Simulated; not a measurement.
The gradient vanishes at this geometry of ZrF3Cl.

```xyz
5

Zr     0.0000     0.0798     0.0000
F      1.9365     0.1153     0.0000
F      0.0000     2.0094     0.0000
F     -1.9365     0.1153     0.0000
Cl     0.0000    -2.3198     0.0000
```
Charge 0, spin multiplicity 1.

**Question.** Minimum or saddle, according to PBE/def2-TZVP with def2 ECPs, restricted?

**Answer.** Saddle of order 2, 165i, 64i cm⁻¹. Modes (cm⁻¹): 165i, 64i, 140, 168, 240, 359 (the lowest ones). The lowest imaginary mode moves mainly F2, F4, F3. Stepping along it and relaxing lowers the energy by 48.5 kcal/mol: the bonds are kept, in a shape that is tetrahedral (that point against this one: Cl–Zr 2.35 against 2.40 Å; sorted bond angles differing by up to 70°), and the point group is then C3v (minimum).
